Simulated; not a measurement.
Reactions of BClFH$_{3}$OSi (`FB(Cl)O[SiH3]`).

Isolated molecules relaxed with PBE0-D4/def2-TZVP; ΔE leaves out vibrations. CCSD(T)/CBS is the MP2 limit (def2-TZVPP, def2-QZVPP) plus CCSD(T) − MP2 in def2-TZVPP, frozen cores. This one scheme is used for every species. DFT in def2-TZVPP. def2 core potentials past Kr. For Ge, In outer-core shells are correlated without core-valence functions, which leaves a few kJ/mol of doubt a bond. Scalar relativity is left out up to krypton. Each species was taken in one conformer, which may not be the lowest.

```json
{"reaction": "`FB(Cl)O[SiH3]` + `CO[Si@@H](N)[Si@H](N)F` → `COB(F)O[SiH3]` + `N[Si@H](Cl)[Si@@H](N)F`", "PBE-D4 (kJ/mol)": "-59", "CCSD(T)/CBS(def2) (kJ/mol)": "-62"}
{"reaction": "`FB(Cl)O[SiH3]` + CH₃OH → `OCB(F)O[SiH3]` + HCl", "PBE-D4 (kJ/mol)": "70", "CCSD(T)/CBS(def2) (kJ/mol)": "68"}
{"reaction": "`FB(Cl)O[SiH3]` + `C=C(C)CO` → `C=C(C)B(F)Cl` + `OCO[SiH3]`", "PBE-D4 (kJ/mol)": "134", "CCSD(T)/CBS(def2) (kJ/mol)": "145"}
{"reaction": "`FB(Cl)O[SiH3]` + `[OH][Zn][CH2]Cl` → `OB(Cl)O[SiH3]` + `[F][Zn][CH2]Cl`", "PBE-D4 (kJ/mol)": "-30", "CCSD(T)/CBS(def2) (kJ/mol)": "-30"}
{"reaction": "`FB(Cl)O[SiH3]` + `[Cl][In]([Cl])[GeH3]` → `F[B](Cl)[GeH3]` + `[SiH3][O][In]([Cl])[Cl]`", "PBE-D4 (kJ/mol)": "180", "CCSD(T)/CBS(def2) (kJ/mol)": "173"}
{"reaction": "`FB(Cl)O[SiH3]` + `[CH3][Al]1[CH2][O]1` → `[SiH3][Al]1[CH2][O]1` + `COB(F)Cl`", "PBE-D4 (kJ/mol)": "140", "CCSD(T)/CBS(def2) (kJ/mol)": "170"}
{"reaction": "`FB(Cl)O[SiH3]` + `[NH2][Al]([SH])[Cl]` → `[SiH3]OB(Cl)Cl` + `[NH2][Al]([F])[SH]`", "PBE-D4 (kJ/mol)": "31", "CCSD(T)/CBS(def2) (kJ/mol)": "32"}
{"reaction": "`FB(Cl)O[SiH3]` + `CC(C)N` → `CC(C)NB(F)Cl` + silanol", "PBE-D4 (kJ/mol)": "-1", "CCSD(T)/CBS(def2) (kJ/mol)": "4"}
{"reaction": "`FB(Cl)O[SiH3]` + `[NH2][GeH]([F])[Cl]` → `[SiH3]OBCl` + `[NH2][Ge]([F])([F])[Cl]`", "PBE-D4 (kJ/mol)": "70", "CCSD(T)/CBS(def2) (kJ/mol)": "67"}
{"reaction": "`FB(Cl)O[SiH3]` + `[CH3][AlH][CH]=O` → `CB(Cl)O[SiH3]` + `O=[CH][AlH][F]`", "PBE-D4 (kJ/mol)": "-65", "CCSD(T)/CBS(def2) (kJ/mol)": "-71"}
```

Largest T1 diagnostic: 0.017, for `[SiH3][Al]1[CH2][O]1`.

Wall times of runs on species here (2 to 16 atoms): PBE-D4/def2-TZVPP single point (31 runs), 0.25 to 5 s each on 2 to 4 threads, plus one NVIDIA H100 GPU for 3 of the runs; PBE0-D4/def2-TZVP vibrational analysis (27 runs), 1.5 s to 4.4 min each on 2 to 4 threads, plus one NVIDIA H100 GPU for one of the runs. They ran on various AMD EPYC, Arm Neoverse and Intel Xeon processors (where recorded). Some hosts and some GPUs were shared, and the program was a development build.
